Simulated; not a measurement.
Values are calculated unless marked as measured or tabulated.
Polarisability of the californium ion Cf+, [Rn] 5f10 7s1, at imaginary frequency. Level of theory: scalar-relativistic Kohn-Sham, LB94 model potential, spin-polarised, spherical densities, finite nucleus; open shells are filled with parallel spins first (spin-orbit coupling, left out, can overturn this in heavy ions); Fermi nuclear charge, rms radius 5.84 fm (estimated from 0.836 A^(1/3) + 0.57 fm) (a radial shooting solver on a logarithmic mesh with Libxc functionals). Response by self-consistent Sternheimer equations with the Hartree and adiabatic LDA kernel, the relativistic mass of each level held fixed and spin-orbit coupling left out.

w (hartree),alpha1(iw) (bohr^3)
0.00266,39.20
0.0143,39.04
0.0360,38.18
0.0697,35.70
0.118,30.89
0.186,24.36
0.280,17.92
0.413,12.87
0.605,9.269
0.892,6.616
1.35,4.476
2.12,2.718
3.59,1.390
6.94,0.5320
17.5,0.1186

Static values: alpha1 = 39.20 bohr^3 (5.809 angstrom^3; uncoupled 67.53). C6 = 335.1, triple-dipole C9 = 8528 atomic units. One-pole (London) frequency 4 C6 / (3 alpha1^2) = 0.291 hartree, against 0.516 for minus the highest occupied eigenvalue.

The calculation behind this took 2.5 s of wall time on one thread (processor not recorded).
